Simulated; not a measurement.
These are the eigenvalues of the occupied orbitals of an atom or ion with whole-number occupations (Ry). All-electron calculation, scalar-relativistic Kohn-Sham, PBEsol, spin-polarised, spherical densities, finite nucleus; Fermi nuclear charge, rms radius of each element as measured or else 0.836 A^(1/3) + 0.57 fm. Program: a radial shooting solver on a logarithmic mesh with Libxc functionals.

| orbital | eigenvalue |
|---|---|
| 1s down | -11881.42 |
| 1s up | -11881.42 |
| 2s up | -2349.472 |
| 2s down | -2349.471 |
| 2p up | -1843.073 |
| 2p down | -1843.073 |
| 3s up | -621.6959 |
| 3s down | -621.6815 |
| 3p up | -485.0954 |
| 3p down | -485.0797 |
| 3d up | -390.2877 |
| 3d down | -390.2750 |
| 4s up | -174.5154 |
| 4s down | -174.5056 |
| 4p up | -130.1613 |
| 4p down | -130.1529 |
| 4d up | -94.03607 |
| 4d down | -94.02662 |
| 4f up | -58.70578 |
| 4f down | -58.69153 |
| 5s up | -46.08883 |
| 5s down | -46.04850 |
| 5p up | -31.60630 |
| 5p down | -31.55701 |
| 5d up | -18.88152 |
| 5d down | -18.82792 |
| 6s up | -11.50184 |
| 6s down | -11.46178 |
| 6p up | -7.82586 |
| 6p down | -7.79859 |
| 5f up | -7.18457 |
| 5f down | -7.13383 |

Which element is it, and in what charge state? The configuration may be excited. Open shells, if any, are filled with parallel spins first.

Answer. Z = 105, dubnium, charge +6: Db6+ in [Rn] 5f13. The list shows which subshells hold electrons but not how many an open one holds; the 1s level, -5940.7 hartree, gives Z - s = 109.0 by -(Z - s)^2/2, which with screening and relativity narrows Z to a few neighbours, and the depths of the outer levels then fix element, charge and occupations together.

The calculation behind this took 0.34 s of wall time on one thread (processor not recorded).
